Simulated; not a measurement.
The gradient vanishes at this geometry of SiH6.

```xyz
7

Si     0.0000    -0.4176     0.0000
H      0.0000    -0.2208     1.4644
H      0.0000    -0.2208    -1.4644
H      0.9807     0.9600     0.0000
H      0.0000     1.2923     0.0000
H     -0.9807     0.9600     0.0000
H      0.0000    -1.9256     0.0000
```
Charge 0, spin multiplicity 1.

Task: A frequency calculation with Hartree-Fock/def2-TZVP, restricted as run follows. What does it show?

Result: First-order saddle, 2015i cm⁻¹. Vibrational wavenumbers (cm⁻¹): 2015i, 477, 956, 974, 1064, 1097, 1307, 1314, 1461, 1715, 1977, 2041 (the lowest ones). The lowest imaginary mode moves mainly H5, H4, H6. Stepping along it and relaxing lowers the energy by 93.2 kcal/mol: it ends as separated H4Si + H2 (closest contact H5···H6 4.2 Å), SMILES [H][H].[SiH4], and the point group is then Cs (very flat minimum (lowest mode 4i cm⁻¹; its symmetry is not resolved)). At the end point: Distances between the pieces and their soft modes are only loosely converged.
